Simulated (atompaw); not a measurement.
Building the PAW (atompaw) potential for fluorine (PBE, non-relativistic).

F (Z = 9), PAW, made with atompaw 4.2.0.5 (PBE, non-relativistic). Core [He], reference 2s2 2p4.5 (charge +0.5). Waves: 2s (bound): rc 1.05 bohr; 2s channel at -2.35 Ry: rc 0.85 bohr; 2p (bound): rc 1.05 bohr; 2p channel at -1 Ry: rc 1.05 bohr; 3d channel at -0.1 Ry: rc 0.95 bohr; 3d channel at 1.95 Ry: rc 1.05 bohr. Local part: troulliermartins scheme with l = 3 at 0.5 Ry, radius 0.75 bohr. Core correction: smooth core density matched at 0.70 bohr. Augmentation charge: besselshape compensation charge, radius 1.05 bohr; PAW radius 1.05 bohr; waves and projectors: custom rrkj gramschmidtortho.

All-electron outer shells of the reference configuration (PBE, non-relativistic, ld1.x):

| shell | level (eV) | outermost node (bohr) | outermost maximum (bohr) |
| --- | --- | --- | --- |
| 2s | -38.12 | 0.24 | 0.76 |
| 2p | -19.24 | – | 0.70 |

**Question.** Does the generator finish with these settings?

**Answer.** No. atompaw 4.2.0.5 stopped with "atompaw: The overlap operator has at least one negative eigenvalue!": the overlap operator built from these waves and projectors is not positive definite.

Timing: the atompaw run behind this lasted 0.23 s of wall time on one thread (processor not recorded).
